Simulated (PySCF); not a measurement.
B3LYP has the VWN-RPA correlation part, as in Gaussian. 

Computed with B3LYP-D3(BJ)/def2-TZVP // B3LYP-D3(BJ)/def2-SVP (PySCF 2.14.0).

```python
import json, numpy as np
from pyscf import gto, dft
from fastk import lowrank_exchange
atoms = """
C      2.074736    -0.223635     0.695991
C      1.434008    -0.008554    -0.681671
Si    -0.123081     1.028821    -0.631567
Cl    -0.869810     1.186155    -2.572498
Cl     0.376298     2.939059     0.040133
C     -1.475001     0.351223     0.471316
C     -1.920100    -1.068950     0.097495
H      2.999321    -0.817178     0.621046
H      2.331285     0.737248     1.168854
H      1.396093    -0.758174     1.380646
H      2.139153     0.483963    -1.372395
H      1.170777    -0.972563    -1.151638
H     -2.323273     1.055090     0.427610
H     -1.101006     0.389357     1.509653
H     -2.731490    -1.421594     0.753280
H     -2.286709    -1.109860    -0.940117
H     -1.091198    -1.790408     0.183865
"""
def scf(charge, spin, dm0=None):
    mol = gto.M(atom=atoms, basis='def2-tzvp', ecp={}, charge=charge, spin=spin, verbose=4, max_memory=5040)
    mf = dft.KS(mol, xc='b3lyp').density_fit(auxbasis="def2-universal-jkfit")
    mf.disp = 'd3bj'
    mf.grids.level = 3
    mf.conv_tol = 1e-8
    mf.max_cycle = 60
    mf.kernel(dm0)
    if not mf.converged:
        mf = mf.newton().run(mf.mo_coeff, mf.mo_occ).undo_soscf()
    return mf
mf = scf(0, 0)
lowrank_exchange(mf)  # same exchange matrices as the stock routine, built faster for response steps
e, occ = np.ravel(mf.mo_energy), np.ravel(mf.mo_occ)
ev = 27.211386245988
occupied, empty = np.sort(e[occ > 0]) * ev, np.sort(e[occ == 0]) * ev
print("highest occupied levels (eV):", np.round(occupied[-6:], 3))
print("lowest empty levels (eV):", np.round(empty[:6], 3))
res = dict(converged=bool(mf.converged), energy=mf.e_tot, dispersion=float(mf.get_dispersion()) if mf.do_disp() else 0.0, nlc=bool(mf.do_nlc()), nao=mf.mol.nao, cycles=mf.cycles,
           occupied=occupied[-8:].tolist(), empty=empty[:8].tolist(), dipole=mf.dip_moment().tolist(), s2=float(mf.spin_square()[0]),
           mulliken=mf.mulliken_pop(verbose=3)[1].tolist(), meta_lowdin=mf.mulliken_meta(verbose=3)[1].tolist())
mf.grids = dft.gen_grid.Grids(mf.mol).set(level=1).build()  # coarser grid for the response steps
for singlet, n in ((True, 6), (False, 3)):
    td = mf.TDA(); td.singlet = singlet; td.nstates = n; td.conv_tol = 1e-4; td.kernel(); td.analyze(verbose=3)
    res["singlets" if singlet else "triplets"] = dict(e=(td.e * ev).tolist(), converged=np.ravel(td.converged).tolist(), f=td.oscillator_strength().tolist() if singlet else None)
dm = mf.make_rdm1()
res["vertical"] = []
for charge, spin in [(1, 1)]:
    ion = scf(charge, spin, np.array([dm / 2, dm / 2]) if dm.ndim == 2 else dm.sum(0))
    res["vertical"].append(dict(charge=charge, spin=spin, energy=ion.e_tot, converged=bool(ion.converged), s2=float(ion.spin_square()[0]), homo=float(np.ravel(ion.mo_energy)[np.ravel(ion.mo_occ) > 0].max() * ev)))
json.dump(res, open("result.json", "w"))
```

Output (fastk is a local helper that only speeds up exchange builds; the second block of atomic charges is the meta-Löwdin one):

```
nuclear repulsion = 548.982787058916
number of shells = 123
number of NR pGTOs = 453
number of NR cGTOs = 295
basis = def2-tzvp
ecp = {}

******** <class 'pyscf.df.df_jk.DFRKS'> ********
method = DFRKS
initial guess = minao
damping factor = 0
level_shift factor = 0
DIIS = <class 'pyscf.scf.diis.CDIIS'>
diis_start_cycle = 1
diis_space = 8
diis_damp = 0
SCF conv_tol = 1e-08
SCF conv_tol_grad = None
SCF max_cycles = 60
direct_scf = False
XC library pyscf.dft.libxc version 7.1.2
    S. Lehtola, C. Steigemann, M. J. T. Oliveira, and M. A. L. Marques,  SoftwareX 7, 1–5 (2018)
XC functionals = b3lyp
    P. J. Stephens, F. J. Devlin, C. F. Chabalowski, and M. J. Frisch,  J. Phys. Chem. 98, 11623 (1994)
radial grids:
    Treutler-Ahlrichs [JCP 102, 346 (1995); DOI:10.1063/1.469408] (M4) radial grids

becke partition: Becke, JCP 88, 2547 (1988); DOI:10.1063/1.454033
grids dens level: 3
symmetrized grids: False
small_rho_cutoff = 0
Initial guess from minao.
tot grids = 211496
******** <class 'pyscf.df.df.DF'> ********
auxbasis = def2-universal-jkfit
Calc dispersion correction with DFTD3.
Parameters: xc=b3lyp, version=d3bj, atm=False
init E= -1368.92209996858
  HOMO = -0.32662054901882  LUMO = -0.0301873168634955  gap/eV = 8.06636
cycle= 1 E= -1368.57263085793  delta_E= 0.349  |g|= 0.582  |ddm|= 2.97
  HOMO = -0.254090416593392  LUMO = 0.0242331836654568  gap/eV = 7.57357
cycle= 2 E= -1368.53664359027  delta_E= 0.036  |g|= 0.705  |ddm|= 1.06
  HOMO = -0.289800021957461  LUMO = 0.0137689253330951  gap/eV = 8.26053
cycle= 3 E= -1368.65692445826  delta_E= -0.12  |g|= 0.0576  |ddm|= 0.572
  HOMO = -0.29548984260002  LUMO = 0.0143207424665216  gap/eV = 8.43038
cycle= 4 E= -1368.65763025685  delta_E= -0.000706  |g|= 0.0273  |ddm|= 0.0907
  HOMO = -0.293455178046512  LUMO = 0.0146757148017628  gap/eV = 8.38467
cycle= 5 E= -1368.65780490928  delta_E= -0.000175  |g|= 0.00377  |ddm|= 0.0298
  HOMO = -0.293896681885296  LUMO = 0.0145027925769667  gap/eV = 8.39198
cycle= 6 E= -1368.65780669883  delta_E= -1.79e-06  |g|= 0.00255  |ddm|= 0.00504
  HOMO = -0.293710235860831  LUMO = 0.0146071020895952  gap/eV = 8.38974
cycle= 7 E= -1368.65780830962  delta_E= -1.61e-06  |g|= 0.000346  |ddm|= 0.00231
  HOMO = -0.293726851316797  LUMO = 0.014591763197057  gap/eV = 8.38978
cycle= 8 E= -1368.65780834032  delta_E= -3.07e-08  |g|= 7.13e-05  |ddm|= 0.000369
  HOMO = -0.293724564897102  LUMO = 0.0145946976354846  gap/eV = 8.38979
cycle= 9 E= -1368.65780834163  delta_E= -1.3e-09  |g|= 1.75e-05  |ddm|= 7.97e-05
  HOMO = -0.293725852367075  LUMO = 0.0145941137806004  gap/eV = 8.38981
Extra cycle  E= -1368.65780834164  delta_E= -1.41e-11  |g|= 1.66e-05  |ddm|= 3.44e-05
converged SCF energy = -1368.65780834164
highest occupied levels (eV): [-9.579 -9.45  -8.908 -8.863 -8.641 -7.993]
lowest empty levels (eV): [0.397 0.531 0.702 1.359 1.751 1.89 ]
Calc dispersion correction with DFTD3.
Parameters: xc=b3lyp, version=d3bj, atm=False
Dipole moment(X, Y, Z, Debye):  0.25688, -2.14708,  1.31807
 ** Mulliken atomic charges  **
charge of    0C =     -0.35355
charge of    1C =     -0.28009
charge of    2Si =      0.59095
charge of    3Cl =     -0.25554
charge of    4Cl =     -0.25552
charge of    5C =     -0.27992
charge of    6C =     -0.35375
charge of    7H =      0.12046
charge of    8H =      0.12705
charge of    9H =      0.11116
charge of   10H =      0.11959
charge of   11H =      0.11545
charge of   12H =      0.11949
charge of   13H =      0.11547
charge of   14H =      0.12049
charge of   15H =      0.12712
charge of   16H =      0.11113
 ** Mulliken atomic charges  **
charge of    0C =     -0.31569
charge of    1C =     -0.44524
charge of    2Si =      1.00465
charge of    3Cl =     -0.31690
charge of    4Cl =     -0.31690
charge of    5C =     -0.44523
charge of    6C =     -0.31569
charge of    7H =      0.11346
charge of    8H =      0.11298
charge of    9H =      0.10302
charge of   10H =      0.12538
charge of   11H =      0.12067
charge of   12H =      0.12538
charge of   13H =      0.12066
charge of   14H =      0.11346
charge of   15H =      0.11298
charge of   16H =      0.10302
tot grids = 64488

******** <class 'pyscf.tdscf.rks.TDA'> for <class 'pyscf.df.df_jk.DFRKS'> ********
nstates = 6 singlet
deg_eia_thresh = 1.000e-03
wfnsym = None
conv_tol = 0.0001
eigh lindep = 1e-12
eigh level_shift = 0
eigh max_cycle = 100

Excitation energies (eV)
[7.40008462 7.55465906 7.62589774 8.05247337 8.18715656 8.31803171]

** Singlet excitation energies and oscillator strengths **
Excited State   1:      7.40008 eV    167.54 nm  f=0.0094
Excited State   2:      7.55466 eV    164.12 nm  f=0.0427
Excited State   3:      7.62590 eV    162.58 nm  f=0.0067
Excited State   4:      8.05247 eV    153.97 nm  f=0.0258
Excited State   5:      8.18716 eV    151.44 nm  f=0.0002
Excited State   6:      8.31803 eV    149.05 nm  f=0.0293

******** <class 'pyscf.tdscf.rks.TDA'> for <class 'pyscf.df.df_jk.DFRKS'> ********
nstates = 3 triplet
deg_eia_thresh = 1.000e-03
wfnsym = None
conv_tol = 0.0001
eigh lindep = 1e-12
eigh level_shift = 0
eigh max_cycle = 100

Excitation energies (eV)
[7.06709484 7.27506767 7.32456714]

** Triplet excitation energies and oscillator strengths **
Excited State   1:      7.06709 eV    175.44 nm  f=0.0000
Excited State   2:      7.27507 eV    170.42 nm  f=0.0000
Excited State   3:      7.32457 eV    169.27 nm  f=0.0000

nuclear repulsion = 548.982787058916
number of shells = 123
number of NR pGTOs = 453
number of NR cGTOs = 295
basis = def2-tzvp
ecp = {}

******** <class 'pyscf.df.df_jk.DFUKS'> ********
method = DFUKS
initial guess = minao
damping factor = 0
level_shift factor = 0
DIIS = <class 'pyscf.scf.diis.CDIIS'>
diis_start_cycle = 1
diis_space = 8
diis_damp = 0
SCF conv_tol = 1e-08
SCF conv_tol_grad = None
SCF max_cycles = 60
direct_scf = False
number electrons alpha = 41  beta = 40
XC library pyscf.dft.libxc version 7.1.2
    S. Lehtola, C. Steigemann, M. J. T. Oliveira, and M. A. L. Marques,  SoftwareX 7, 1–5 (2018)
XC functionals = b3lyp
    P. J. Stephens, F. J. Devlin, C. F. Chabalowski, and M. J. Frisch,  J. Phys. Chem. 98, 11623 (1994)
radial grids:
    Treutler-Ahlrichs [JCP 102, 346 (1995); DOI:10.1063/1.469408] (M4) radial grids

becke partition: Becke, JCP 88, 2547 (1988); DOI:10.1063/1.454033
grids dens level: 3
symmetrized grids: False
small_rho_cutoff = 0
tot grids = 211496
******** <class 'pyscf.df.df.DF'> ********
auxbasis = def2-universal-jkfit
Calc dispersion correction with DFTD3.
Parameters: xc=b3lyp, version=d3bj, atm=False
init E= -1368.65780834164
  alpha nocc = 41  HOMO = -0.293724674667002  LUMO = 0.0145948829025575
  beta  nocc = 40  HOMO = -0.317536519602329  LUMO = -0.293724674667004

WARN: HOMO -0.293724674667002 >= LUMO -0.293724674667004

cycle= 1 E= -1368.26694373972  delta_E= 0.391  |g|= 0.204  |ddm|= 0.55
  alpha nocc = 41  HOMO = -0.529530343239666  LUMO = -0.208931083464495
  beta  nocc = 40  HOMO = -0.527387050213084  LUMO = -0.483553181799877
  HOMO = -0.527387050213  LUMO = -0.4835531818  gap/eV = 1.19278
cycle= 2 E= -1368.24251016239  delta_E= 0.0244  |g|= 0.306  |ddm|= 0.558
  alpha nocc = 41  HOMO = -0.503084350697634  LUMO = -0.172277260890417
  beta  nocc = 40  HOMO = -0.511840480656041  LUMO = -0.440604975025366
  HOMO = -0.503084350698  LUMO = -0.440604975025  gap/eV = 1.70015
cycle= 3 E= -1368.29264811402  delta_E= -0.0501  |g|= 0.0684  |ddm|= 0.247
  alpha nocc = 41  HOMO = -0.498124210579876  LUMO = -0.16395625036782
  beta  nocc = 40  HOMO = -0.49702540326882  LUMO = -0.434890836425286
  HOMO = -0.497025403269  LUMO = -0.434890836425  gap/eV = 1.69077
cycle= 4 E= -1368.29498266337  delta_E= -0.00233  |g|= 0.0138  |ddm|= 0.0792
  alpha nocc = 41  HOMO = -0.497491868667355  LUMO = -0.163324087565155
  beta  nocc = 40  HOMO = -0.497976909236961  LUMO = -0.431958294224472
  HOMO = -0.497491868667  LUMO = -0.431958294224  gap/eV = 1.78326
cycle= 5 E= -1368.2950927236  delta_E= -0.00011  |g|= 0.00613  |ddm|= 0.0194
  alpha nocc = 41  HOMO = -0.497725774568273  LUMO = -0.163098701861882
  beta  nocc = 40  HOMO = -0.497279522382737  LUMO = -0.431742666100678
  HOMO = -0.497279522383  LUMO = -0.431742666101  gap/eV = 1.78335
cycle= 6 E= -1368.29511366571  delta_E= -2.09e-05  |g|= 0.00285  |ddm|= 0.00673
  alpha nocc = 41  HOMO = -0.497978884428671  LUMO = -0.163377322773455
  beta  nocc = 40  HOMO = -0.497374090431415  LUMO = -0.431683733954962
  HOMO = -0.497374090431  LUMO = -0.431683733955  gap/eV = 1.78753
cycle= 7 E= -1368.29511909345  delta_E= -5.43e-06  |g|= 0.000734  |ddm|= 0.00357
  alpha nocc = 41  HOMO = -0.498054568042237  LUMO = -0.163386676505135
  beta  nocc = 40  HOMO = -0.497375362597104  LUMO = -0.431694852758845
  HOMO = -0.497375362597  LUMO = -0.431694852759  gap/eV = 1.78726
cycle= 8 E= -1368.29511955167  delta_E= -4.58e-07  |g|= 0.000302  |ddm|= 0.00117
  alpha nocc = 41  HOMO = -0.498065783259288  LUMO = -0.163418584225342
  beta  nocc = 40  HOMO = -0.497373619688949  LUMO = -0.431697973350733
  HOMO = -0.497373619689  LUMO = -0.431697973351  gap/eV = 1.78713
cycle= 9 E= -1368.29511961835  delta_E= -6.67e-08  |g|= 0.000139  |ddm|= 0.00047
  alpha nocc = 41  HOMO = -0.498053232887669  LUMO = -0.163397074407474
  beta  nocc = 40  HOMO = -0.497346705178743  LUMO = -0.431689883104703
  HOMO = -0.497346705179  LUMO = -0.431689883105  gap/eV = 1.78661
cycle= 10 E= -1368.29511963315  delta_E= -1.48e-08  |g|= 4.87e-05  |ddm|= 0.000199
  alpha nocc = 41  HOMO = -0.498052393551362  LUMO = -0.163400845905428
  beta  nocc = 40  HOMO = -0.497344565116203  LUMO = -0.431694288188538
  HOMO = -0.497344565116  LUMO = -0.431694288189  gap/eV = 1.78644
cycle= 11 E= -1368.2951196368  delta_E= -3.65e-09  |g|= 1.77e-05  |ddm|= 0.000133
  alpha nocc = 41  HOMO = -0.498050899906473  LUMO = -0.163397823008868
  beta  nocc = 40  HOMO = -0.497342315666885  LUMO = -0.4316948053735
  HOMO = -0.497342315667  LUMO = -0.431694805373  gap/eV = 1.78636
Extra cycle  E= -1368.29511963729  delta_E= -4.89e-10  |g|= 1.71e-05  |ddm|= 5.69e-05
converged SCF energy = -1368.29511963729  <S^2> = 0.75427559  2S+1 = 2.004271
```

Cost: around 12 core-minutes (rough).
